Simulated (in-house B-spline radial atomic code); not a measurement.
Orbital energies and mean radii along the 57-electron series, configuration [Kr] 4d10 4f11. The effective charge is n√(-2ε), a non-relativistic measure. Computed with a B-spline radial code for spherical atoms: Dirac-Hartree-Fock, average of the configuration, finite nuclei.

```tsv
ion	Z	energy of 4s1/2 (Eh)	mean radius of 4s1/2 (bohr)	energy of 3d5/2 (Eh)	mean radius of 3d5/2 (bohr)	energy of 4f5/2 (Eh)	mean radius of 4f5/2 (bohr)	energy of 4p3/2 (Eh)	mean radius of 4p3/2 (bohr)	effective charge of 4s1/2
Am38+	95	-106.92	0.29823	-193.88	0.13455	-63.786	0.30703	-89.369	0.32735	58.494
Cm39+	96	-111.34	0.29311	-200.41	0.13283	-66.791	0.30142	-92.941	0.32234	59.689
Bk40+	97	-115.86	0.28812	-207.05	0.13115	-69.861	0.29602	-96.584	0.31748	60.889
Cf41+	98	-120.49	0.28324	-213.81	0.12951	-72.994	0.29081	-100.3	0.31274	62.095
Es42+	99	-125.24	0.27848	-220.67	0.12791	-76.192	0.28579	-104.08	0.30814	63.306
Fm43+	100	-130.1	0.27382	-227.64	0.12635	-79.455	0.28094	-107.94	0.30366	64.524
Md44+	101	-135.09	0.26926	-234.73	0.12483	-82.781	0.27627	-111.86	0.29929	65.747
No45+	102	-140.19	0.2648	-241.92	0.12334	-86.172	0.27175	-115.86	0.29504	66.978
Lr46+	103	-145.41	0.26044	-249.23	0.12188	-89.627	0.26737	-119.93	0.2909	68.214
```

Q: How does the screening of 4s1/2 change?

A: Z less the effective charge goes from 36.51 at Z = 95 to 34.79 at Z = 103; as the effective charge is taken from the energy by the non-relativistic formula, relativistic binding enters this too.

Run times: 9 timed runs behind this needed 0.6 to 0.96 s of wall time each (median 0.83 s), on one thread (processor not recorded).
